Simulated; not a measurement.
`C[SiH](O)[SiH](O)O` + `O[SiH2][O][AlH2]` → `O[SiH](O)[O][AlH2]` + `C[SiH](O)[SiH2]O`  (redistribution)

Isolated molecules relaxed with PBE0-D4/def2-TZVP; ΔE leaves out vibrations. CCSD(T)/CBS adds triple-zeta CCSD(T) − MP2 to the extrapolated MP2 energy (def2 sets, frozen cores). DFT in def2-TZVPP. B3LYP here is the variant with VWN-RPA as its local correlation; programs differ in this. One conformer a species, not always the lowest.

| level | ΔE (kJ/mol) |
| --- | --- |
| B3LYP-D4 | -12.2 |
| PBE | -12.3 |
| PBE0 | -14.4 |
| HF/def2-TZVPP | -14.9 |
| CCSD/def2-TZVPP | -14.0 |
| SCS-MP2/def2-QZVPP | -11.5 |
| MP2/CBS(def2) | -12.1 |
| CCSD/CBS(def2) | -14.1 |

(1) What does CCSD(T)/CBS give? (An estimate is asked.)

Largest T1 diagnostic among the species: 0.012.

## Answers

(1) The calculation gave: -13.6 kJ/mol. The listed levels differ from it by 1.4, 1.3, -0.8, -1.3, -0.4, 2.1, 1.5, -0.5 kJ/mol.

CCSD(T)/CBS has its own doubt, a few kJ/mol and more with outer-core shells, so smaller differences from it don't rank the levels.

Wall time of a run on species here: PBE0-D4/def2-TZVP vibrational analysis, 2.1 min. It ran on 2 threads of Arm Neoverse V1. Shared host; development build.
